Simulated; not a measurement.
Results of a calculation; reference values are marked as such.
The californium ion Cf2+, configuration [Rn] 5f10.

Code: a radial shooting solver on a logarithmic mesh with Libxc functionals. Model: Dirac Kohn-Sham, PBE, spin-unpolarised, spherical densities, finite nucleus; open shells fill j = l - 1/2 first; Fermi nuclear charge, rms radius 5.84 fm (estimated from 0.836 A^(1/3) + 0.57 fm).

Energy parts (eV):
part                       energy
total                  -900015.44
kinetic                1142352.87
electron-nucleus      -2359155.96
Hartree                 331454.25
exchange-correlation    -14666.59

Orbitals (lengths in bohr, moments of r in powers of bohr; r(max) is where P^2 peaks):
orbital,occ.,eigenvalue (eV),<r^4>,r(max)
1s1/2,2,-135120.6,1.392e-07,0.007213
2s1/2,2,-25872.11,0.00001824,0.04398
2p1/2,2,-25038.95,0.00001018,0.03075
2p3/2,4,-19773.12,0.00002157,0.04050
3s1/2,2,-6670.191,0.0006474,0.1246
3p1/2,2,-6281.585,0.0005408,0.1148
3p3/2,4,-5048.287,0.0009324,0.1340
3d3/2,4,-4433.093,0.0005801,0.1025
3d5/2,6,-4192.467,0.0006749,0.1075
4s1/2,2,-1769.632,0.01272,0.2764
4p1/2,2,-1589.379,0.01271,0.2716
4p3/2,4,-1257.718,0.02064,0.3081
4d3/2,4,-971.6746,0.02086,0.2949
4d5/2,6,-912.1393,0.02373,0.3050
4f5/2,6,-535.3049,0.02274,0.2557
4f7/2,8,-518.9900,0.02418,0.2600
5s1/2,2,-412.9781,0.2124,0.5649
5p1/2,2,-339.3954,0.2471,0.5772
5p3/2,4,-255.2081,0.4068,0.6505
5d3/2,4,-147.2105,0.6430,0.6916
5d5/2,6,-134.7073,0.7458,0.7149
5f5/2,6,-18.8756,6.437,0.8645
5f7/2,4,-17.2567,7.790,0.8830
6s1/2,2,-69.9386,5.277,1.191
6p1/2,2,-48.3273,8.592,1.293
6p3/2,4,-35.3737,17.04,1.508

The highest occupied level is 5f7/2 at -17.257 eV. Summed over all electrons, <r^2> = 54.12 bohr^2, which gives a Langevin (diamagnetic) susceptibility term of -42.9 x 10^-6 cm^3/mol.

Run time: the calculation behind this needed 0.26 s of wall time on one thread (processor not recorded).
